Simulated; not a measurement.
All-electron atom: Og in [Rn] 5f14 6d10 7s2 7p6 (a chosen configuration; the ground configuration is not known). Calculated with a radial shooting solver on a logarithmic mesh with Libxc functionals: non-relativistic Kohn-Sham, PBE, spin-polarised, spherical densities, point nucleus; relativity is left out, which matters for an element this heavy.

Normalised radial functions P(r) = r R(r), r in bohr:

r,7p
0.001771,0.0021
0.002419,0.0038
0.003332,0.0069
0.004552,0.0119
0.006268,0.0204
0.008564,0.0330
0.01179,0.0509
0.01624,0.0718
0.02219,0.0878
0.03056,0.0841
0.04174,0.0428
0.05749,-0.0400
0.07853,-0.1146
0.1082,-0.0924
0.1478,0.0542
0.2035,0.1665
0.278,0.0307
0.3828,-0.2098
0.523,-0.1265
0.7202,0.2396
0.9839,0.3159
1.355,-0.0991
1.851,-0.5635
2.549,-0.6946
3.483,-0.4998
4.796,-0.2309
6.552,-0.0711
9.023,-0.0121

7p: eigenvalue -7.314 eV, 5 radial nodes at r = 0.0499, 0.134, 0.288, 0.587, 1.28 bohr, <r> = 2.80 bohr, 90 % of the charge inside 4.09 bohr.

Cost: the run behind this took 0.36 s of wall time on one thread (processor not recorded).
